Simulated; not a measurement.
Cm X, 87 electrons, occupied as [Hg] 5f5 6p2. Method: Dirac Kohn-Sham, BLYP, spin-unpolarised, spherical densities, point nucleus; open shells fill j = l - 1/2 first; computed with a radial shooting solver on a logarithmic mesh with Libxc functionals.

X-ray form factor f0, the Fourier transform of the density (f0(0) = 87):

| sin(theta)/lambda (1/angstrom) | f0 (electrons) |
|---|---|
| 0.05 | 86.464 |
| 0.1 | 84.909 |
| 0.15 | 82.477 |
| 0.2 | 79.378 |
| 0.25 | 75.846 |
| 0.3 | 72.104 |
| 0.4 | 64.699 |
| 0.5 | 58.072 |
| 0.6 | 52.467 |
| 0.8 | 43.819 |
| 1 | 37.416 |
| 1.25 | 31.193 |
| 1.5 | 26.175 |
| 2 | 18.991 |

Cost: the run behind this needed 0.15 s of wall time on one thread (processor not recorded).
